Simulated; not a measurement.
**Energy profile**

The step: CH₅GaO ([CH3][O][GaH2]) + AsH₃ → GaAsH₄ ([GaH2][AsH2]) + CH₄O ([CH3][OH]) (still joined by a long Ga–O bond); bonds formed: O2–H6; dative contacts that become bonds: Ga1–As7; bonds broken: H6–As7; bonds weakened to dative contacts: Ga1–O2 (atoms numbered as in the saddle structure below).

```
12
angstrom
Ga -1.1978 0.0929 1.0243
O 0.6247 0.5442 0.6391
C 0.9001 1.4864 -0.3724
H -1.3495 -0.4560 2.4707
H -2.1859 0.8539 0.0875
H 0.3928 -0.7190 0.0862
As -0.5871 -2.1154 -0.3605
H 0.4785 2.4656 -0.1231
H 1.9823 1.5930 -0.4798
H 0.4851 1.1776 -1.3422
H 0.5422 -2.9799 0.1459
H -0.0853 -1.9432 -1.7757
```

Electronic energies by CCSD(T) at an estimated basis limit (MP2 extrapolated from triple and quadruple zeta, plus CCSD(T) − MP2 in triple zeta), on PBE0-D4/def2-TZVP structures; CH8AsGaO, singlet; no counterpoise correction. Computed with an electronic-structure code (basis: def2-TZVPP and def2-QZVPP); correlated methods freeze the cores. Filled d shells of the heavier atoms are correlated. The def2 sets are not built for correlating such inner shells, so the correlated values are less sure here. Extrapolation: Hartree–Fock as exp(−7.88 √X), correlation as X^−2.97.

Question: Give the profile in kJ/mol, counted from the separated reactants. (An estimate is asked for; the value comes from the calculation.)

Answer: The calculation gives:
| point | kJ/mol |
| --- | --- |
| separated: CH5GaO (linked as [CH3][O][GaH2]; Ga1, O2, C3, H4, H5, H8, H9, H10; singlet) + AsH3 (H6, As7, H11, H12; singlet) | 0.0 |
| start structure | -33.4 |
| saddle | 52.2 |
| end structure | -69.3 |
| separated: GaAsH4 (linked as [GaH2][AsH2]; Ga1, H4, H5, As7, H11, H12; singlet) + CH4O (linked as [CH3][OH]; O2, C3, H6, H8, H9, H10; singlet) | 4.1 |

T1 diagnostic: at most 0.016.

For scale, one of the runs: CCSD(T)/def2-TZVPP, 270 basis functions, launched by `dft run in.yaml --threads 8 --pin off --events-out ev --progress --plain --max-ram 19148MiB`. Time: 4.4 min of wall clock on 8 CPU threads of an Arm Neoverse V2; the host was shared. Peak host memory: 7.3 GiB.
